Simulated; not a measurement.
Consider the cleavage of the B–Ge bond: `F[B](Cl)[GeH3]` + CH₃SH → `CSB(F)Cl` + GeH₄.

Gas-phase electronic energies from the program, PBE0-D4/def2-TZVP geometries. CBS: MP2 limit from def2 TZ/QZ plus the TZ coupled-cluster correction, frozen cores. This one scheme is used for every species. For Ge outer-core shells are correlated without core-valence functions, which leaves a few kJ/mol of doubt a bond. Scalar relativity is left out up to krypton. One conformer a species, not always the lowest.

```tsv
species	CCSD(T)/CBS(def2) energy (Eh)
`F[B](Cl)[GeH3]`	-2662.36419
CH₃SH	-438.22835
`CSB(F)Cl`	-1022.12842
GeH₄	-2078.49493
```

(1) Work out ΔE.

Largest T1 diagnostic among the species: 0.013.

Answers

(1) ΔE = (-1022.12842) + (-2078.49493) − (-2662.36419) − (-438.22835) = -0.03081 Eh = -19.3 kcal/mol.

At CCSD(T), def2-SVP lies −3.5 kcal/mol from the extrapolated value and def2-TZVPP −0.3 kcal/mol. The D4 term adds −0.8 kcal/mol with B3LYP and −0.4 kcal/mol with PBE0; it sums over pairs of atoms, weighted by their polarisabilities, and B3LYP, whose exchange is more repulsive, gets the larger term. From BLYP to BHLYP (50 % exact exchange), in def2-TZVPP and without D4, ΔE moves by −1.1 kcal/mol.

B3LYP here is the variant with VWN-RPA as its local correlation; programs differ in this.

Wall times of runs on species here (5 to 8 atoms): PBE0-D4/def2-TZVPP single point (4 runs), 0.35 to 5.5 s each; PBE0-D4/def2-TZVP vibrational analysis (4 runs), 7.5 s to 3.5 min each. They ran on 2 to 4 threads of Intel Xeon 6975P-C (where recorded). Some hosts were shared, so the times are rough. The program was a development build.
